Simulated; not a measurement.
Results of a calculation; reference values are marked as such.
Effect of the nuclear size on neutral flerovium, [Rn] 5f14 6d10 7s2 7p2. Level of theory: Dirac Kohn-Sham, LDA (Slater exchange, Perdew-Wang correlation), spin-unpolarised, spherical densities, finite nucleus; open shells fill j = l - 1/2 first; Fermi nuclear charge, rms radius 6.1 fm (a radial shooting solver on a logarithmic mesh with Libxc functionals). The rms radius is varied about that value; shifts are against it.

rms radius (fm)  total energy shift (eV)  density at nucleus (e/bohr^3)  1s1/2 shift (meV)  2s1/2 shift (meV)  5p1/2 shift (meV)  6s1/2 shift (meV)  6p1/2 shift (meV)  7s1/2 shift (meV)  7p1/2 shift (meV)
5.1697                              -954                      4.908e+07            -336000             -73500               -294               -383              -53.9              -44.3               1.13
5.6153                              -500                      4.528e+07            -176000             -38400               -154               -201              -28.3              -23.2              0.588
6.1036                                 0                      4.175e+07              0.000              0.000              0.000              0.000              0.000              0.000              0.000
6.2867                               188                      4.057e+07              66100              14400               58.1               75.2               10.7               8.68             -0.219
7.5868                              1530                      3.376e+07             537000             117000                475                609               87.2               70.2              -1.76

Slopes of the eigenvalues against <r^2> in GHz/fm^2, as finite differences over the two radii next to the reference (eigenvalue slopes, not the field-shift constants of lines): 1s1/2 7320000, 2s1/2 1600000, 5p1/2 6420, 6s1/2 8340, 6p1/2 1180, 7s1/2 964, 7p1/2 -24.4.

Timing: 5 timed runs behind this took 0.24 to 0.28 s of wall time each (median 0.24 s), on one thread (processor not recorded).
